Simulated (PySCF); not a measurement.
A PySCF script (with the pyscf-properties extension) for the NMR shieldings of SMILES C1=CN(BC(C)C)CC=C1, C$_{8}$H$_{14}$BN, on a GFN2-xTB geometry:

```python
import basis_set_exchange as bse
import numpy as np
from pyscf import gto, dft
from pyscf.prop import nmr

atoms = """
C     2.137364   -0.970392    1.160309
C     1.746949   -0.419681   -0.221147
C     3.014612    0.026960   -0.956994
B     0.702813    0.773943   -0.027967
N    -0.681456    0.566878   -0.031359
C    -1.559945    1.614547    0.188792
C    -2.892139    1.497068    0.252419
C    -3.511780    0.201170    0.094358
C    -2.745998   -0.857449   -0.147670
C    -1.253547   -0.763178   -0.280814
H     1.265111   -1.336399    1.698977
H     2.847352   -1.790464    1.060962
H     2.600823   -0.188674    1.758323
H     1.323202   -1.252309   -0.793461
H     2.771500    0.375916   -1.958437
H     3.721657   -0.797603   -1.043507
H     3.500752    0.839056   -0.421379
H     1.092838    1.862971    0.166845
H    -1.077374    2.570865    0.323544
H    -3.508509    2.361789    0.431949
H    -4.584218    0.121027    0.183095
H    -3.151199   -1.850383   -0.272096
H    -0.796136   -1.480446    0.413258
H    -0.974406   -1.085448   -1.296261
"""
names = dict.fromkeys(["C", "B", "N", "H"], "pcSseg-1")
basis = {el: gto.basis.parse(bse.get_basis(n, elements=[el], fmt="nwchem")) for el, n in names.items()}
mol = gto.M(atom=atoms, basis=basis, charge=0, verbose=0)
mf = dft.RKS(mol, xc="PBE0")
mf.grids.level = 2
mf.grids.alignment = dft.numint.BLKSIZE   # the property module wants whole blocks of grid points
mf.conv_tol = 1e-9
mf.kernel()

calc = nmr.RKS(mf)   # GIAO
C = mf.mo_coeff
Co = C[:, mf.mo_occ > 0]
resp = mf.gen_response(singlet=True, hermi=2)
def vind(x):   # induced exchange potential for any number of trial vectors
    d = np.einsum("pi,xij,qj->xpq", C, 2 * x.reshape(-1, C.shape[1], Co.shape[1]), Co, optimize=True)
    return np.einsum("xpq,pi,qj->xij", resp(d - d.transpose(0, 2, 1)), C, Co, optimize=True).ravel()
mo1, _ = nmr.rhf.solve_mo1(calc, with_cphf=vind)
sigma = calc.kernel(mo1)
for i, s in enumerate(sigma):   # ppm
    print("%2d %-2s %9.2f" % (i, mol.atom_pure_symbol(i), np.trace(s) / 3))
```

**Question.** What are the results?

**Answer.** 
```
 0 C     170.29
 1 C     165.93
 2 C     164.39
 3 B      53.49
 4 N     109.29
 5 C      41.29
 6 C      80.83
 7 C      58.12
 8 C      60.54
 9 C     135.68
10 H      30.77
11 H      30.65
12 H      31.01
13 H      30.63
14 H      30.55
15 H      30.69
16 H      30.73
17 H      26.87
18 H      25.38
19 H      27.02
20 H      25.93
21 H      26.33
22 H      26.91
23 H      26.74
```

These numbers come from an equivalent density-fitted implementation of the same equations, which agrees with the script to about 0.01 ppm for H and up to a few tenths of a ppm for heavy atoms, so last digits may differ.

Size and cost of the density-fitted run: 240 basis functions, 2 min wall time on 1 thread of an Arm Neoverse N1, shared host; peak memory 1.1 GiB.
